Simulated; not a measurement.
Reactions of Cl₂H₄N₂Si (`N[Si](N)(Cl)Cl`).

Gas-phase electronic energies from the program, PBE0-D4/def2-TZVP geometries. CBS: MP2 limit from def2 TZ/QZ plus the TZ coupled-cluster correction, frozen cores. This one scheme is used for every species. Double bonds are as drawn, so ΔE can hold a change between cis and trans. For Ge outer-core shells are correlated without core-valence functions, which leaves a few kJ/mol of doubt a bond. Scalar relativity is left out up to krypton. One conformer a species, not always the lowest.

(1) Order these by ΔE at CCSD(T)/CBS, lowest first. (Estimate.)
A. `N[Si](N)(Cl)Cl` + `OB([SiH3])CF` → `N[Si](O)(Cl)Cl` + `NB([SiH3])CF`
B. `N[Si](N)(Cl)Cl` + `CCCCCCC` → `CC[Si](N)(N)Cl` + `CCCCCCl`
C. `N[Si](N)(Cl)Cl` + `N[SiH2][GeH2][NH2]` → `N[SiH2][Si](N)(Cl)Cl` + `[NH2][GeH2][NH2]`
D. `N[Si](N)(Cl)Cl` + `CC/C=C(/O)F` → `N[Si](N)(O)Cl` + `CC/C=C(\F)Cl`
E. `N[Si](N)(Cl)Cl` + H₂O → `N[Si](N)(O)Cl` + HCl
F. `N[Si](N)(Cl)Cl` + `N#[C][Al]([Cl])[Cl]` → `N#C[Si](N)(N)Cl` + aluminium trichloride
G. `N[Si](N)(Cl)Cl` + `N=C[SiH2]F` → `N[Si](F)(Cl)Cl` + `N=C[SiH2]N`

Largest T1 diagnostic: 0.013, for `OB([SiH3])CF`.

## Answers

(1) A (-0.49 eV), F (-0.37 eV), E (-0.07 eV), D (+0.01 eV), G (+0.12 eV), C (+0.75 eV), B (+1.26 eV).

Wall times of runs on species here: PBE0-D4/def2-TZVP vibrational analysis (11 runs), 0.8 s to 4.5 min each. They ran on 2 to 4 threads of various AMD EPYC, Arm Neoverse and Intel Xeon processors (where recorded). Some shared hosts; development build.
